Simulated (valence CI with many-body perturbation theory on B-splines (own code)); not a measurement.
**Forbidden lines of Hs³⁷⁺**

Level of theory: valence CI with perturbative core correlation (CI+MBPT): three valence electrons over a frozen Dirac-Fock core [Xe] 4f14, a basis of 7 s, 7 p, 8 d, 6 f, 4 g, 1 h functions for each j, with the one-electron correlation potential Σ1 (screened to all orders), the two-electron term Σ2, the three-electron term Σ3, Breit, model QED; selected single and double excitations, second order for the rest, scaled by the run's own slope (own B-spline code, finite nucleus).

No measured spectrum was set against this ion. As an estimate, large intervals hold to a few tenths of a per cent, small ones and those within an open d or f shell to about a per cent. The list stops below the first excitations out of the core.

Lines 1 to 50 of 52 in falling wavelength, among levels below 121.25 eV, chosen from the decays that carry over 1 % of a level's rate. Wavelengths and rates use the calculated energies. Electric multipoles are in the length gauge, E1 and E2 with the static RPA response of the core. S is in atomic units (e²a₀⁴ for E2 and M2, e²a₀⁶ for E3), for M1 in squared Bohr magnetons. Weak lines are less certain than strong ones. Lines between different terms over intervals too small for the method are left out, as are lines whose strength nearly cancels. The highest levels of a list are the least certain.

Levels are named by their leading jj configuration (3d3/2^4 stands for four electrons in 3d with j = 3/2), which in mixed levels can hold well under half, so a name can repeat and another be missing. Letters in brackets count levels of one name in rising energy.

```
λ vac (nm)                      Upper                      Lower  Type   A (s⁻¹)  S (a.u.)
     376.7      (5d3/2^2 5d5/2) J=9/2  (5d3/2^2 5d5/2) J=5/2 [a]    E2  1.11e-04  7.54e-04
     373.9      (5d3/2^2 5d5/2) J=7/2  (5d3/2^2 5d5/2) J=5/2 [a]    M1  1.99e+02  3.08e+00
     140.8  (5d3/2^2 5d5/2) J=5/2 [b]      (5d3/2^2 5d5/2) J=3/2    M1  7.37e+02  4.57e-01
     119.2  (5d3/2^2 5d5/2) J=5/2 [b]  (5d3/2^2 5d5/2) J=5/2 [a]    M1  2.81e+02  1.06e-01
     50.18            (5d5/2^3) J=3/2  (5d3/2 5d5/2^2) J=3/2 [b]    M1  1.84e+04  3.45e-01
     50.14  (5d3/2 5d5/2^2) J=3/2 [a]  (5d3/2^2 5d5/2) J=5/2 [b]    M1  1.57e+04  2.94e-01
     48.14  (5d3/2 5d5/2^2) J=5/2 [a]  (5d3/2^2 5d5/2) J=5/2 [b]    M1  7.90e+04  1.96e+00
     44.60            (5d5/2^3) J=5/2  (5d3/2 5d5/2^2) J=3/2 [b]    M1  4.31e+04  8.52e-01
     43.01  (5d3/2 5d5/2^2) J=5/2 [b]  (5d3/2^2 5d5/2) J=5/2 [b]    M1  9.03e+04  1.60e+00
     42.98  (5d3/2 5d5/2^2) J=7/2 [b]  (5d3/2^2 5d5/2) J=5/2 [b]    M1  2.57e+04  6.05e-01
     42.73  (5d3/2 5d5/2^2) J=7/2 [a]      (5d3/2^2 5d5/2) J=7/2    M1  9.87e+04  2.28e+00
     42.17            (5d5/2^3) J=9/2     (5d3/2 5d5/2^2) J=11/2    M1  2.18e+04  6.07e-01
     41.87  (5d3/2^2 5d5/2) J=5/2 [a]            (5d3/2^3) J=3/2    M1  3.02e+05  4.94e+00
     40.41      (5d3/2 5d5/2^2) J=9/2      (5d3/2^2 5d5/2) J=7/2    M1  1.12e+05  2.74e+00
     40.38      (5d3/2 5d5/2^2) J=9/2      (5d3/2^2 5d5/2) J=9/2    M1  1.95e+05  4.76e+00
     40.29            (5d5/2^3) J=3/2  (5d3/2 5d5/2^2) J=5/2 [b]    M1  2.32e+04  2.25e-01
     39.73      (5d3/2^2 5d5/2) J=3/2            (5d3/2^3) J=3/2    M1  2.35e+05  2.18e+00
     38.94  (5d3/2 5d5/2^2) J=3/2 [a]      (5d3/2^2 5d5/2) J=1/2    M1  6.14e+04  5.37e-01
     38.39            (5d5/2^3) J=9/2      (5d3/2 5d5/2^2) J=9/2    M1  2.36e+05  4.95e+00
     38.35  (5d3/2 5d5/2^2) J=7/2 [a]  (5d3/2^2 5d5/2) J=5/2 [a]    M1  4.23e+05  7.07e+00
     37.87      (5d3/2 5d5/2^2) J=1/2      (5d3/2^2 5d5/2) J=1/2    M1  3.64e+05  1.47e+00
     37.75  (5d3/2 5d5/2^2) J=5/2 [a]      (5d3/2^2 5d5/2) J=7/2    M1  1.09e+04  1.31e-01
     37.68      (5d3/2^2 5d5/2) J=1/2            (5d3/2^3) J=3/2    M1  8.72e+04  3.46e-01
     37.68      (5d3/2^2 5d5/2) J=1/2            (5d3/2^3) J=3/2    E2  2.07e+03  2.82e-02
     37.65      (5d3/2^2 5d5/2) J=7/2            (5d3/2^3) J=3/2    E2  7.57e+02  4.09e-02
     36.97  (5d3/2 5d5/2^2) J=3/2 [a]      (5d3/2^2 5d5/2) J=3/2    M1  3.52e+05  2.63e+00
     36.90     (5d3/2 5d5/2^2) J=11/2      (5d3/2^2 5d5/2) J=9/2    M1  1.19e+05  2.66e+00
     36.64            (5d5/2^3) J=5/2  (5d3/2 5d5/2^2) J=7/2 [b]    M1  6.54e+04  7.15e-01
     36.64            (5d5/2^3) J=3/2  (5d3/2 5d5/2^2) J=5/2 [a]    M1  1.95e+05  1.42e+00
     36.62            (5d5/2^3) J=5/2  (5d3/2 5d5/2^2) J=5/2 [b]    M1  1.01e+05  1.10e+00
     36.50            (5d5/2^3) J=9/2  (5d3/2 5d5/2^2) J=7/2 [a]    M1  3.33e+05  6.01e+00
     36.50            (5d5/2^3) J=3/2      (5d3/2 5d5/2^2) J=1/2    M1  1.52e+05  1.09e+00
     36.00      (5d3/2 5d5/2^2) J=1/2      (5d3/2^2 5d5/2) J=3/2    M1  2.38e+04  8.23e-02
     35.87  (5d3/2 5d5/2^2) J=5/2 [a]      (5d3/2^2 5d5/2) J=3/2    M1  2.07e+05  2.12e+00
     35.55            (5d5/2^3) J=3/2  (5d3/2 5d5/2^2) J=3/2 [a]    M1  2.29e+05  1.53e+00
     35.53  (5d3/2 5d5/2^2) J=3/2 [b]  (5d3/2^2 5d5/2) J=5/2 [b]    M1  1.84e+05  1.22e+00
     35.30  (5d3/2 5d5/2^2) J=3/2 [a]  (5d3/2^2 5d5/2) J=5/2 [a]    M1  1.49e+05  9.74e-01
     34.52  (5d3/2 5d5/2^2) J=5/2 [b]      (5d3/2^2 5d5/2) J=7/2    M1  9.03e+04  8.26e-01
     34.50  (5d3/2 5d5/2^2) J=7/2 [b]      (5d3/2^2 5d5/2) J=7/2    M1  6.51e+04  7.93e-01
     34.48  (5d3/2 5d5/2^2) J=7/2 [b]      (5d3/2^2 5d5/2) J=9/2    M1  4.99e+04  6.07e-01
     34.29  (5d3/2 5d5/2^2) J=5/2 [a]  (5d3/2^2 5d5/2) J=5/2 [a]    M1  3.31e+04  2.97e-01
     33.57            (5d5/2^3) J=5/2  (5d3/2 5d5/2^2) J=5/2 [a]    M1  1.86e+05  1.57e+00
     32.66            (5d5/2^3) J=5/2  (5d3/2 5d5/2^2) J=3/2 [a]    M1  2.02e+05  1.56e+00
     31.60  (5d3/2 5d5/2^2) J=5/2 [b]  (5d3/2^2 5d5/2) J=5/2 [a]    M1  8.47e+03  5.95e-02
     31.59  (5d3/2 5d5/2^2) J=7/2 [b]  (5d3/2^2 5d5/2) J=5/2 [a]    M1  8.47e+03  7.92e-02
     30.99  (5d3/2^2 5d5/2) J=5/2 [b]            (5d3/2^3) J=3/2    M1  2.22e+04  1.47e-01
     30.99  (5d3/2^2 5d5/2) J=5/2 [b]            (5d3/2^3) J=3/2    E2  1.06e+03  1.63e-02
     30.42            (5d5/2^3) J=5/2  (5d3/2 5d5/2^2) J=7/2 [a]    M1  1.06e+05  6.64e-01
     29.53  (5d3/2 5d5/2^2) J=3/2 [b]      (5d3/2^2 5d5/2) J=7/2    E2  3.07e+03  2.46e-02
     29.52  (5d3/2 5d5/2^2) J=3/2 [b]      (5d3/2^2 5d5/2) J=1/2    M1  4.20e+03  1.60e-02
```

Cost: the run behind this needed 62 s (wall time) on one thread of Intel Xeon at 2.3 GHz. The host was shared, so the time is rough.
